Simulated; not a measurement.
The gradient vanishes at this geometry of H4Pt, reached from a tetrahedral start meant as PtH4. On the way the hydrogens paired up into two stretched, side-on H2 ligands, so this is Pt(H2)2 (D2d), not the tetrahydride.

```xyz
5

Pt     0.0002     0.0000     0.0001
H     -0.5436    -0.8734     1.3265
H      1.0599     0.8854    -0.9542
H      0.2807     1.3355    -0.9774
H     -0.7974    -1.3475     0.6051
```
Charge 0, spin multiplicity 1.

Problem. A frequency calculation with B3LYP (VWN5)/def2-TZVP with def2 ECPs, unrestricted follows. What does it show?

Solution. Minimum. Modes (cm⁻¹): 404, 404, 828, 842, 1354, 1908, 1908, 2567, 2660. No other multiplicity that converged ends lower. At this point <S²> = 0.00. Spin–orbit coupling is left out, which matters for heavy atoms.
